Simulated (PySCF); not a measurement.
**CH5AsOS2Zn**

The system: CH5AsOS2Zn, a small molecule; neutral, singlet. The structure, one conformer, was relaxed in the gas phase by PBE0-D3(BJ)/def2-SVP. No frequency run checks that it is a minimum.

SMILES: [CH3][Zn][O][As](S)S

```tsv
atom	x (Å)	y (Å)	z (Å)
S1	1.142	1.421	1.152
As2	1.057	-0.667	2.277
S3	-0.792	-0.161	3.491
O4	0.340	-1.486	0.943
Zn5	0.001	-0.371	-0.529
C6	-0.541	0.088	-2.332
H7	2.364	1.201	0.608
H8	-1.596	-0.597	2.495
H9	-1.411	-0.507	-2.651
H10	0.277	-0.103	-3.045
H11	-0.808	1.154	-2.400
```

Shieldings: GIAO PBE0/pcSseg-1. Shifts are against computed references at the same level: C TMS (σ 184.4 ppm), H TMS (σ 31.27 ppm). Core levels by delta-SCF with SCAN, pcX-2 on the ionised atom and pcseg-1 elsewhere, spin-free X2C (2p3/2 is the spin-free 2p value less a third of a first-order spin-orbit splitting); from the vacuum level, for chosen atoms.

Problem. Give the NMR and core-level values of the distinct atoms.

Solution. 
```
     atoms    bonded to  σ (ppm)  δ (ppm)  core level (eV)
        S1   1 As + 1 H    399.2        -     2p3/2 169.14
       As2    1 O + 2 S    696.7        -                -
        S3   1 As + 1 H    467.2        -     2p3/2 168.99
        O4  1 As + 1 Zn     96.9        -        1s 536.68
       Zn5    1 C + 1 O   1660.9        -                -
        C6   1 Zn + 3 H    198.5    -14.1        1s 289.85
        H7          1 S    27.63     3.64                -
        H8          1 S    29.36     1.91                -
H9 H10 H11          1 C    31.48    -0.22                -
```

Values are those of this one static structure, with the three H of a rotating XH3 group averaged; atoms that internal rotation interchanges would show their mean in an NMR spectrum.

Problem. By CAM-B3LYP/def2-SVPD (TDDFT singlets, Tamm-Dancoff triplets, ionisation by delta-SCF), where does absorption start, and what does vertical ionisation take?

Solution. The lowest singlet lies at 4.76 eV (f 0.043), the strongest of the first 6 at 5.97 eV (f 0.121), the lowest triplet at 3.85 eV; vertical ionisation takes 9.09 eV.

Shieldings and excitations lack spin-orbit coupling, which matters at and next to atoms heavier than Zn.

The 3 runs behind this took 7.7 min in all, one thread each of Arm Neoverse V1 on a shared host, launched as `OMP_NUM_THREADS=1 python cluster_run.py task.json out`.
